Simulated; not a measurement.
Steps of a relaxation of C12H16O2Zr, SMILES `C[C@@]12[C@H]3[C@H]4[C@H]5[C@@H]1[Zr]45321678([OH])([OH])[C@@H]2[C@H]1[C@H]6[C@@]7(C)[C@@H]28` with RKS PBE0-D4/def2-TZVP.

```sh
$ dft run in.yaml --threads 11 --pin off --events-out ev --progress --plain --max-ram 110592MiB --backend cuda --devices 0, --max-vram 75GiB
```

```yaml
crystal:
  periodic: [false, false, false]
  atoms:
    - {symbol: C, position_ang: [-2.482940, 1.997070, 1.370520]}
    - {symbol: C, position_ang: [-1.148280, 2.078860, 0.677270]}
    - {symbol: C, position_ang: [0.119410, 2.063090, 1.313960]}
    - {symbol: C, position_ang: [1.111590, 2.196290, 0.316670]}
    - {symbol: C, position_ang: [0.466470, 2.280220, -0.935090]}
    - {symbol: C, position_ang: [-0.927520, 2.214770, -0.713250]}
    - {symbol: Zr, position_ang: [-0.063870, -0.035100, 0.016280]}
    - {symbol: O, position_ang: [-1.571380, -0.571890, -1.021060]}
    - {symbol: O, position_ang: [-0.775520, -0.719200, 1.648060]}
    - {symbol: C, position_ang: [2.135330, -0.410000, -1.197290]}
    - {symbol: C, position_ang: [2.402480, -0.698130, 0.157710]}
    - {symbol: C, position_ang: [1.631990, -1.824460, 0.524800]}
    - {symbol: C, position_ang: [0.876910, -2.229660, -0.600590]}
    - {symbol: C, position_ang: [-0.065490, -3.402170, -0.674080]}
    - {symbol: C, position_ang: [1.188140, -1.347380, -1.666920]}
    - {symbol: H, position_ang: [-3.290750, 1.923680, 0.640390]}
    - {symbol: H, position_ang: [-2.655240, 2.886550, 1.980080]}
    - {symbol: H, position_ang: [-2.511910, 1.123180, 2.027500]}
    - {symbol: H, position_ang: [0.283170, 2.068120, 2.385430]}
    - {symbol: H, position_ang: [2.168810, 2.354680, 0.494670]}
    - {symbol: H, position_ang: [0.941870, 2.506970, -1.882310]}
    - {symbol: H, position_ang: [-1.696530, 2.353090, -1.465530]}
    - {symbol: H, position_ang: [-2.435210, -0.373600, -0.635700]}
    - {symbol: H, position_ang: [-1.168600, -1.599930, 1.589940]}
    - {symbol: H, position_ang: [2.670450, 0.307330, -1.808590]}
    - {symbol: H, position_ang: [3.171680, -0.238030, 0.766970]}
    - {symbol: H, position_ang: [1.690170, -2.351290, 1.471080]}
    - {symbol: H, position_ang: [0.334240, -4.176200, -1.332500]}
    - {symbol: H, position_ang: [-1.032340, -3.082680, -1.073490]}
    - {symbol: H, position_ang: [-0.211230, -3.839760, 0.314290]}
    - {symbol: H, position_ang: [0.844120, -1.454430, -2.689190]}
basis:
  gaussian: {orbitals: def2-TZVP}
hamiltonian: {xc: pbe0, dispersion: d4}
relax: {f_tol: 0.005, max_steps: 150}
```

Positions (Å) and forces (eV/Å) along the path, 6 of 20 steps:

```xyz
31
step=1 energy=-18071.3705 eV
C    -2.483    1.997    1.371    0.452   -0.062   -0.161
C    -1.148    2.079    0.677   -0.534    0.435    0.156
C     0.119    2.063    1.314    0.057    0.570   -0.162
C     1.112    2.196    0.317   -0.125    0.550    0.299
C     0.466    2.280   -0.935   -0.158    0.360    0.035
C    -0.928    2.215   -0.713    0.095    0.562    0.402
Zr   -0.064   -0.035    0.016    2.610    1.442   -0.706
O    -1.571   -0.572   -1.021   -2.077   -0.822   -1.010
O    -0.776   -0.719    1.648   -1.206   -0.970    1.886
C     2.135   -0.410   -1.197    0.268   -0.471   -0.339
C     2.402   -0.698    0.158    0.202   -0.346   -0.045
C     1.632   -1.824    0.525    0.343   -0.322   -0.516
C     0.877   -2.230   -0.601    0.044   -0.697   -0.017
C    -0.065   -3.402   -0.674    0.223    0.436   -0.051
C     1.188   -1.347   -1.667    0.541   -0.242   -0.001
H    -3.291    1.924    0.640   -0.044    0.002    0.027
H    -2.655    2.887    1.980   -0.048    0.032    0.003
H    -2.512    1.123    2.027   -0.070    0.042   -0.008
H     0.283    2.068    2.385    0.001   -0.279   -0.135
H     2.169    2.355    0.495   -0.100   -0.324   -0.050
H     0.942    2.507   -1.882   -0.016   -0.316    0.075
H    -1.697    2.353   -1.466    0.104   -0.334    0.085
H    -2.435   -0.374   -0.636    0.225   -0.029   -0.408
H    -1.169   -1.600    1.590    0.234    0.265    0.290
H     2.670    0.307   -1.809   -0.285    0.112    0.156
H     3.172   -0.238    0.767   -0.289    0.150    0.007
H     1.690   -2.351    1.471   -0.255    0.251   -0.045
H     0.334   -4.176   -1.333    0.004   -0.059    0.008
H    -1.032   -3.083   -1.073    0.007   -0.077    0.036
H    -0.211   -3.840    0.314   -0.037   -0.049    0.012
H     0.844   -1.454   -2.689   -0.167    0.190    0.179
31
step=6 energy=-18072.0118 eV
C    -2.487    2.067    1.438   -0.017    0.078    0.018
C    -1.179    2.157    0.727   -0.168    0.000    0.027
C     0.097    2.154    1.339    0.024    0.008   -0.082
C     1.075    2.247    0.334    0.013   -0.088   -0.060
C     0.412    2.278   -0.917    0.030    0.152    0.018
C    -0.975    2.258   -0.666    0.051   -0.134    0.127
Zr   -0.021   -0.011    0.004   -0.049   -0.030    0.013
O    -1.499   -0.649   -1.186   -0.026    0.046   -0.013
O    -0.741   -0.582    1.781    0.029   -0.049    0.013
C     2.153   -0.471   -1.209   -0.043    0.071    0.067
C     2.369   -0.745    0.163    0.128   -0.064   -0.059
C     1.625   -1.897    0.492   -0.134    0.086   -0.103
C     0.905   -2.308   -0.650   -0.086   -0.136    0.042
C    -0.039   -3.458   -0.749    0.048   -0.062   -0.026
C     1.242   -1.421   -1.700    0.050    0.034    0.058
H    -3.308    1.916    0.734    0.000    0.011    0.019
H    -2.687    2.990    1.991   -0.038    0.009   -0.016
H    -2.491    1.242    2.155    0.050   -0.007   -0.047
H     0.279    2.048    2.398    0.000    0.009    0.010
H     2.143    2.273    0.486    0.016   -0.015   -0.004
H     0.880    2.337   -1.887    0.014    0.042   -0.021
H    -1.749    2.273   -1.418   -0.023   -0.013   -0.002
H    -2.364   -0.236   -1.180    0.061   -0.028   -0.011
H    -0.808   -1.508    2.023    0.010    0.073   -0.009
H     2.598    0.335   -1.772   -0.003    0.022    0.000
H     3.009   -0.191    0.832    0.048   -0.008    0.006
H     1.582   -2.358    1.467   -0.020   -0.011    0.013
H     0.394   -4.258   -1.356   -0.004   -0.033    0.028
H    -0.980   -3.158   -1.216    0.035    0.057    0.023
H    -0.260   -3.872    0.238    0.001   -0.013   -0.019
H     0.823   -1.448   -2.695    0.003   -0.007   -0.011
31
step=10 energy=-18072.0276 eV
C    -2.462    2.109    1.505   -0.006   -0.020   -0.005
C    -1.186    2.169    0.736    0.035   -0.001   -0.025
C     0.119    2.176    1.287   -0.005   -0.007    0.001
C     1.053    2.245    0.237   -0.027    0.010   -0.012
C     0.335    2.267   -0.982    0.002   -0.016    0.025
C    -1.039    2.230   -0.665   -0.017    0.015    0.003
Zr   -0.037   -0.020    0.008    0.013    0.008   -0.004
O    -1.483   -0.669   -1.209   -0.053    0.004   -0.015
O    -0.740   -0.553    1.801   -0.015   -0.042    0.034
C     2.180   -0.466   -1.113    0.000   -0.025    0.020
C     2.350   -0.786    0.254   -0.022    0.005   -0.020
C     1.574   -1.933    0.522    0.003   -0.023    0.000
C     0.908   -2.323   -0.658    0.026    0.033    0.009
C    -0.020   -3.477   -0.828   -0.016    0.009    0.012
C     1.289   -1.404   -1.667   -0.007    0.000    0.003
H    -3.312    1.920    0.844    0.023    0.005    0.018
H    -2.651    3.055    2.023    0.010   -0.013   -0.005
H    -2.422    1.311    2.250   -0.004    0.020   -0.012
H     0.349    2.093    2.339    0.001    0.007   -0.017
H     2.128    2.272    0.342   -0.016    0.001   -0.001
H     0.758    2.318   -1.975   -0.010   -0.005    0.017
H    -1.848    2.231   -1.382    0.012    0.002    0.014
H    -2.334   -0.241   -1.306    0.061   -0.024    0.022
H    -0.747   -1.453    2.128    0.000    0.058   -0.039
H     2.647    0.355   -1.638   -0.007   -0.013    0.007
H     2.973   -0.259    0.963   -0.016   -0.009   -0.010
H     1.490   -2.423    1.482    0.002    0.005   -0.018
H     0.448   -4.272   -1.416   -0.003    0.015    0.002
H    -0.932   -3.161   -1.341    0.017   -0.011    0.007
H    -0.301   -3.903    0.138    0.008    0.012   -0.025
H     0.914   -1.404   -2.681    0.013    0.001    0.013
31
step=11 energy=-18072.0294 eV
C    -2.442    2.123    1.535   -0.006   -0.026   -0.018
C    -1.182    2.173    0.739    0.035    0.001   -0.039
C     0.135    2.188    1.260   -0.006   -0.007   -0.014
C     1.046    2.247    0.189   -0.044    0.007   -0.011
C     0.302    2.251   -1.014    0.006   -0.020    0.033
C    -1.066    2.216   -0.667   -0.015    0.012    0.028
Zr   -0.043   -0.024    0.010    0.002    0.002   -0.001
O    -1.479   -0.691   -1.210   -0.011   -0.001   -0.003
O    -0.755   -0.538    1.805   -0.005   -0.007    0.008
C     2.197   -0.462   -1.068   -0.010   -0.037    0.026
C     2.335   -0.797    0.300   -0.027    0.008   -0.028
C     1.551   -1.947    0.537   -0.008   -0.024   -0.022
C     0.912   -2.322   -0.663    0.032    0.035    0.021
C    -0.013   -3.475   -0.867   -0.015    0.016    0.026
C     1.316   -1.392   -1.653   -0.003    0.002    0.017
H    -3.305    1.917    0.896    0.043    0.013    0.034
H    -2.623    3.077    2.040    0.008   -0.020   -0.008
H    -2.383    1.338    2.294   -0.001    0.032   -0.029
H     0.389    2.121    2.310   -0.008    0.008   -0.043
H     2.124    2.276    0.272   -0.036    0.001   -0.003
H     0.703    2.285   -2.018   -0.017    0.002    0.043
H    -1.891    2.208   -1.366    0.032    0.002    0.029
H    -2.331   -0.267   -1.311    0.026   -0.008    0.016
H    -0.765   -1.435    2.138    0.000    0.022   -0.023
H     2.676    0.364   -1.573   -0.015   -0.029    0.017
H     2.939   -0.276    1.031   -0.023   -0.024   -0.032
H     1.445   -2.449    1.490    0.005    0.019   -0.039
H     0.471   -4.265   -1.449   -0.008    0.019    0.007
H    -0.911   -3.154   -1.401    0.034   -0.012    0.018
H    -0.319   -3.908    0.089    0.016    0.020   -0.048
H     0.966   -1.380   -2.676    0.019   -0.002    0.040
31
step=19 energy=-18072.0323 eV
C    -2.407    2.149    1.578   -0.002    0.001    0.001
C    -1.179    2.182    0.737    0.000    0.000    0.001
C     0.155    2.211    1.213   -0.001    0.002    0.000
C     1.028    2.253    0.111    0.001   -0.001    0.001
C     0.244    2.225   -1.064    0.000    0.001    0.000
C    -1.111    2.194   -0.670    0.000   -0.002   -0.001
Zr   -0.050   -0.027    0.012    0.000    0.000    0.000
O    -1.470   -0.729   -1.206    0.001   -0.002   -0.003
O    -0.781   -0.509    1.808    0.000    0.002    0.003
C     2.224   -0.464   -0.992   -0.001    0.001   -0.001
C     2.308   -0.819    0.373    0.000    0.000    0.000
C     1.514   -1.970    0.562    0.000    0.001    0.001
C     0.921   -2.324   -0.665   -0.001    0.000   -0.001
C     0.007   -3.471   -0.926    0.000   -0.002   -0.001
C     1.362   -1.379   -1.623    0.001   -0.003    0.000
H    -3.296    1.968    0.971    0.000    0.001    0.000
H    -2.548    3.101    2.098    0.001   -0.002    0.000
H    -2.335    1.356    2.326    0.000   -0.001    0.000
H     0.444    2.174    2.254    0.001    0.000    0.001
H     2.106    2.293    0.157    0.001    0.000    0.000
H     0.611    2.239   -2.080    0.001    0.000   -0.001
H    -1.959    2.169   -1.339   -0.001    0.000    0.000
H    -2.329   -0.317   -1.297   -0.001    0.001    0.001
H    -0.806   -1.407    2.137    0.000   -0.002   -0.001
H     2.726    0.365   -1.467    0.000    0.001    0.000
H     2.885   -0.312    1.133    0.001    0.001    0.000
H     1.373   -2.488    1.500    0.000   -0.001    0.001
H     0.501   -4.230   -1.538   -0.001    0.002    0.001
H    -0.888   -3.132   -1.453   -0.001    0.000    0.000
H    -0.304   -3.947    0.006    0.001    0.000    0.000
H     1.055   -1.353   -2.659    0.000    0.000   -0.001
31
step=20 energy=-18072.0323 eV
C    -2.407    2.149    1.579   -0.001    0.000    0.000
C    -1.179    2.183    0.737    0.000    0.000    0.000
C     0.155    2.212    1.213    0.000    0.000    0.000
C     1.027    2.254    0.110    0.000    0.000    0.000
C     0.243    2.224   -1.065    0.000   -0.001    0.000
C    -1.112    2.193   -0.670    0.001    0.000    0.000
Zr   -0.050   -0.027    0.012    0.001    0.000    0.000
O    -1.470   -0.729   -1.206   -0.001   -0.002   -0.002
O    -0.781   -0.509    1.808   -0.001    0.001    0.003
C     2.225   -0.465   -0.991   -0.001    0.000    0.000
C     2.308   -0.819    0.375    0.000    0.000    0.000
C     1.513   -1.971    0.563   -0.001    0.001   -0.001
C     0.922   -2.325   -0.665    0.000    0.000    0.000
C     0.007   -3.471   -0.926    0.000   -0.001    0.001
C     1.363   -1.379   -1.623    0.000    0.000    0.000
H    -3.297    1.974    0.971    0.001    0.001    0.001
H    -2.544    3.099    2.103    0.000   -0.002    0.000
H    -2.336    1.353    2.323    0.000    0.001   -0.001
H     0.445    2.176    2.253    0.000    0.000   -0.001
H     2.105    2.293    0.156   -0.001    0.000    0.000
H     0.610    2.238   -2.081    0.000    0.000    0.001
H    -1.961    2.168   -1.339    0.000    0.000    0.000
H    -2.329   -0.318   -1.296    0.000    0.001    0.001
H    -0.807   -1.407    2.137    0.001   -0.001   -0.001
H     2.727    0.365   -1.465    0.000    0.000    0.000
H     2.885   -0.312    1.135    0.000    0.000   -0.001
H     1.372   -2.489    1.500    0.000    0.000    0.000
H     0.499   -4.228   -1.543   -0.001    0.001    0.001
H    -0.889   -3.131   -1.449    0.001    0.000    0.001
H    -0.300   -3.951    0.005    0.001    0.001   -0.001
H     1.057   -1.353   -2.659    0.000    0.000    0.001
```

It took 39 s on 11 threads of an AMD EPYC 7R13 on a shared host and a whole NVIDIA H100 80 GB, with 1.5 GiB of host memory at the peak.
